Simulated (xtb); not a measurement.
C$_{2}$H$_{2}$N$_{3}$, charge -1, singlet, at a GFN2-xTB geometry (a state made from the parent by changing its charge); GFN2-xTB run with xtb.

xtb was given this input:
```
$ xtb mol.xyz --gfn 2 --chrg -1 --ohess --json

# file mol.xyz
7

C      1.03122527     0.26943619    -0.15666116
N      0.07689921     1.17287628     0.12394473
C     -0.98983936     0.36178684     0.22336621
N     -0.72726811    -0.91718413     0.02493251
N      0.60301301    -0.97797007    -0.22520459
H      2.06709405     0.54175000    -0.31383194
H     -1.98391828     0.72685719     0.44789311
```

The log (banner, timings and long lists left out):

```
   ID    Z sym.   atoms
    1    6 C      1, 3
    2    7 N      2, 4, 5
    3    1 H      6, 7

           -------------------------------------------------
          |                Calculation Setup                |
           -------------------------------------------------

           -------------------------------------------------
          |                 G F N 2 - x T B                 |
           -------------------------------------------------

          ...................................................
          :                      SETUP                      :
          :.................................................:
          :  # basis functions                  22          :
          :  # atomic orbitals                  22          :
          :  # shells                           12          :
          :  # electrons                        26          :
          :  max. iterations                   250          :
          :  Hamiltonian                  GFN2-xTB          :
          :  restarted?                      false          :
          :  GBSA solvation                  false          :
          :  PC potential                    false          :
          :  electronic temp.          300.0000000     K    :
          :  accuracy                    1.0000000          :
          :  -> integral cutoff          0.2500000E+02      :
          :  -> integral neglect         0.1000000E-07      :
          :  -> SCF convergence          0.1000000E-05 Eh   :
          :  -> wf. convergence          0.1000000E-03 e    :
          :  Broyden damping             0.4000000          :
          :  net charge                         -1          :
          :  unpaired electrons                  0          :
          ...................................................

 iter      E             dE          RMSdq      gap      omega  full diag
   1    -14.4114045 -0.144114E+02  0.379E+00    5.20       0.0  T
   2    -14.4152931 -0.388862E-02  0.240E+00    5.28       1.0  T
   3    -14.4142758  0.101737E-02  0.686E-01    4.96       1.0  T
   4    -14.4163452 -0.206941E-02  0.157E-01    4.96       1.0  T
   5    -14.4163839 -0.387644E-04  0.578E-02    4.94       1.0  T
   6    -14.4163897 -0.578306E-05  0.148E-02    4.95       2.6  T
   7    -14.4163897 -0.647939E-08  0.215E-03    4.95      17.6  T
   8    -14.4163897 -0.150392E-07  0.448E-04    4.95      84.5  T
   9    -14.4163897 -0.104592E-09  0.211E-05    4.95    1792.0  T

   *** convergence criteria satisfied after 9 iterations ***

         :::::::::::::::::::::::::::::::::::::::::::::::::::::
         ::                     SUMMARY                     ::
         :::::::::::::::::::::::::::::::::::::::::::::::::::::
         :: total energy             -14.261343904183 Eh    ::
         :: gradient norm              0.000100343232 Eh/a0 ::
         :: HOMO-LUMO gap              4.945561328749 eV    ::
         ::.................................................::
         :: SCC energy               -14.416389570555 Eh    ::
         :: -> isotropic ES            0.157348525278 Eh    ::
         :: -> anisotropic ES         -0.002902016572 Eh    ::
         :: -> anisotropic XC          0.017229378750 Eh    ::
         :: -> dispersion             -0.004671125019 Eh    ::
         :: repulsion energy           0.155045666372 Eh    ::
         :: add. restraining           0.000000000000 Eh    ::
         :: total charge              -1.000000000000 e     ::
         :::::::::::::::::::::::::::::::::::::::::::::::::::::

      -----------------------------------------------------------
     |                   =====================                   |
     |                        A N C O P T                        |
     |                   =====================                   |
     |               Approximate Normal Coordinate               |
     |                Rational Function Optimizer                |
      -----------------------------------------------------------
      -----------------------------------------------------------
     |                   =====================                   |
     |                        A N C O P T                        |
     |                   =====================                   |
     |               Approximate Normal Coordinate               |
     |                Rational Function Optimizer                |
      -----------------------------------------------------------

          ...................................................
          :                      SETUP                      :
          :.................................................:
          :   optimization level            normal          :
          :   max. optcycles                   200          :
          :   ANC micro-cycles                  20          :
          :   degrees of freedom                15          :
          :.................................................:
          :   RF solver                   davidson          :
          :   write xtbopt.log                true          :
          :   linear?                        false          :
          :   energy convergence         0.5000000E-05 Eh   :
          :   grad. convergence          0.1000000E-02 Eh/α :
          :   maxmium RF displ.          1.0000000          :
          :   Hlow (freq-cutoff)         0.1000000E-01      :
          :   Hmax (freq-cutoff)         5.0000000          :
          :   S6 in model hess.         20.0000000          :
          ...................................................

generating ANC from exact Hessian ...
Using Lindh-Hessian (1995)
 Shifting diagonal of input Hessian by    0.0000000000000000
 Lowest  eigenvalues of input Hessian
    0.000000    0.000000    0.000000    0.000000    0.000000    0.000000
    0.026466    0.060094    0.141453    0.143067    0.146217    0.256714
[...]
 * total energy  :   -14.2613439 Eh     change       -0.5577760E-12 Eh
   *** GEOMETRY OPTIMIZATION CONVERGED AFTER 1 ITERATIONS ***
         :: total energy             -14.261343904183 Eh    ::
[...]
         ::.................................................::
         :: SCC energy               -14.416389570555 Eh    ::
         :: -> isotropic ES            0.157348549779 Eh    ::
         :: -> anisotropic ES         -0.002902019276 Eh    ::
         :: -> anisotropic XC          0.017229380035 Eh    ::
         :: -> dispersion             -0.004671125114 Eh    ::
         :: repulsion energy           0.155045666372 Eh    ::
         :: add. restraining           0.000000000000 Eh    ::
         :: total charge              -1.000000000000 e     ::
         :::::::::::::::::::::::::::::::::::::::::::::::::::::

           -------------------------------------------------
          |                Numerical Hessian                |
           -------------------------------------------------
step length          :   0.00500
SCC accuracy         :   0.30000
Hessian scale factor :   1.00000
frozen atoms in %    :   0.00000    0
RMS gradient         :   0.00010
estimated CPU  time      0.00 min

writing file <hessian>.

 projected vibrational frequencies (cm⁻¹)
eigval :       -0.00    -0.00    -0.00    -0.00     0.00     0.00
eigval :      661.34   672.63   826.22   832.12   964.37   964.92
eigval :     1080.38  1148.72  1169.48  1273.10  1295.52  1403.54
eigval :     1503.16  3013.15  3025.86
           -------------------------------------------------
          |                Property Printout                |
           -------------------------------------------------

    * Orbital Energies and Occupations

         #    Occupation            Energy/Eh            Energy/eV
      -------------------------------------------------------------
         1        2.0000           -0.4468039             -12.1582
         2        2.0000           -0.3933352             -10.7032
         3        2.0000           -0.3910248             -10.6403
         4        2.0000           -0.3469328              -9.4405
         5        2.0000           -0.3339040              -9.0860
         6        2.0000           -0.2932014              -7.9784
         7        2.0000           -0.2929523              -7.9716
         8        2.0000           -0.2528771              -6.8811
         9        2.0000           -0.2010754              -5.4715
        10        2.0000           -0.1928587              -5.2480
        11        2.0000           -0.1734313              -4.7193
        12        2.0000           -0.1540025              -4.1906
        13        2.0000           -0.1513393              -4.1182 (HOMO)
        14                          0.0304068               0.8274 (LUMO)
        15                          0.0424114               1.1541
        16                          0.3053187               8.3081
        17                          0.3338417               9.0843
        18                          0.4200118              11.4291
        19                          0.5118145              13.9272
        20                          0.5974137              16.2565
        21                          0.6474352              17.6176
        22                          0.7020226              19.1030
      -------------------------------------------------------------
                  HL-Gap            0.1817461 Eh            4.9456 eV
             Fermi-level           -0.0604662 Eh           -1.6454 eV

     #   Z          covCN         q      C6AA      α(0)
     1   6 C        3.262     0.119    24.292     7.961
     2   7 N        1.870    -0.426    32.114     8.400
     3   6 C        3.262     0.119    24.292     7.961
     4   7 N        2.061    -0.321    29.039     7.994
     5   7 N        2.061    -0.321    29.039     7.994
     6   1 H        0.925    -0.085     5.073     3.522
     7   1 H        0.925    -0.085     5.073     3.522

 Mol. C6AA /au·bohr⁶  :        947.094849
 Mol. C8AA /au·bohr⁸  :      21249.863379
 Mol. α(0) /au        :         47.352925

Wiberg/Mayer (AO) data.
largest (>0.10) Wiberg bond orders for each atom

 ---------------------------------------------------------------------------
     #   Z sym  total        # sym  WBO       # sym  WBO       # sym  WBO
 ---------------------------------------------------------------------------
     1   6 C    3.966 --     5 N    1.510     2 N    1.369     6 H    0.958
     2   7 N    2.949 --     3 C    1.369     1 C    1.369     5 N    0.101
                             4 N    0.101
     3   6 C    3.966 --     4 N    1.510     2 N    1.369     7 H    0.958
     4   7 N    2.962 --     3 C    1.510     5 N    1.251     2 N    0.101
     5   7 N    2.962 --     1 C    1.510     4 N    1.251     2 N    0.101
     6   1 H    0.993 --     1 C    0.958
     7   1 H    0.993 --     3 C    0.958
 ---------------------------------------------------------------------------

Topologies differ in total number of bonds
Writing topology from bond orders to xtbtopo.mol

molecular dipole:
                 x           y           z       tot (Debye)
 q only:        0.009       0.143       0.015
   full:        0.033       0.496       0.052       1.270
molecular quadrupole (traceless):
                xx          xy          yy          xz          yz          zz
 q only:       -0.433      -0.243      -2.915       0.701      -0.718       3.348
  q+dip:        1.709      -0.562      -5.997       0.444      -1.133       4.288
   full:        1.685      -0.644      -6.947       0.627      -1.351       5.262

optimized geometry written to: xtbopt.xyz

           -------------------------------------------------
          | TOTAL ENERGY              -14.261343904183 Eh   |
          | TOTAL ENTHALPY            -14.211799624076 Eh   |
          | TOTAL FREE ENERGY         -14.241500890991 Eh   |
          | GRADIENT NORM               0.000100300015 Eh/α |
          | HOMO-LUMO GAP               4.945562549088 eV   |
           -------------------------------------------------

normal termination of xtb
```
